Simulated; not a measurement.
The pair A = H2O (SMILES O) (first 3 atoms), B = C3H6O (SMILES CC(C)=O); geometry from B3LYP-D3(BJ)/def2-TZVP.
(charge 0, multiplicity 1):
```xyz
13

O     -0.717     0.585     0.451
H     -0.625    -0.067     1.168
H     -0.588     0.095    -0.366
C      0.319     1.271     3.542
C      0.158    -0.219     3.710
C      0.516    -0.796     5.057
O     -0.246    -0.932     2.813
H      1.264     1.608     3.973
H      0.251     1.554     2.494
H     -0.479     1.771     4.099
H      0.212    -1.838     5.115
H      1.597    -0.724     5.203
H      0.050    -0.219     5.859
```

Cores are frozen in the correlated methods. MP2 and its Hartree–Fock in aug-cc-pVTZ are density fitted.

The values were computed with an electronic-structure code (Gaussian orbitals). Values without a source in brackets are computed.

The counterpoise-corrected interaction energy is E(AB) − E(A in the pair's basis) − E(B in the pair's basis). Total energies (hartree):

```
level                          AB  A in the pair's basis  B in the pair's basis
-------------------  ------------  ---------------------  ---------------------
HF/aug-cc-pVDZ       -268.0368565            -76.0408900           -191.9887318
MP2/aug-cc-pVDZ      -268.8871356            -76.2616957           -192.6161738
HF/aug-cc-pVTZ       -268.1030137            -76.0597723           -192.0360336
MP2/aug-cc-pVTZ      -269.1296066            -76.3292555           -192.7902283
CCSD(T)/aug-cc-pVDZ  -268.9624429            -76.2747545           -192.6784196
```

### Question
Work out the counterpoise-corrected interaction energy at the basis-set limit: extrapolate the MP2 correlation part as X⁻³, take Hartree–Fock from the larger set, and add the CCSD(T) − MP2 difference of aug-cc-pVDZ.

### Answer

1. Differences (1 hartree = 627.509 kcal/mol): HF/aug-cc-pVDZ -4.540; MP2/aug-cc-pVDZ -5.815; HF/aug-cc-pVTZ -4.523; MP2/aug-cc-pVTZ -6.352; CCSD(T)/aug-cc-pVDZ -5.816.
2. Correlation parts, MP2 less HF: -1.275 in aug-cc-pVDZ (X = 2), -1.829 in aug-cc-pVTZ (X = 3).
3. Limit (3³·(-1.829) − 2³·(-1.275))/(3³ − 2³) = -2.063; with HF/aug-cc-pVTZ it gives -6.586.
4. CCSD(T) less MP2 in aug-cc-pVDZ: -0.002.
Result: -6.59 kcal/mol, against -5.81 at MP2/aug-cc-pVDZ. It is an estimate of this method's limit, not of the exact value.

The program is a quantum-chemistry and plane-wave code.
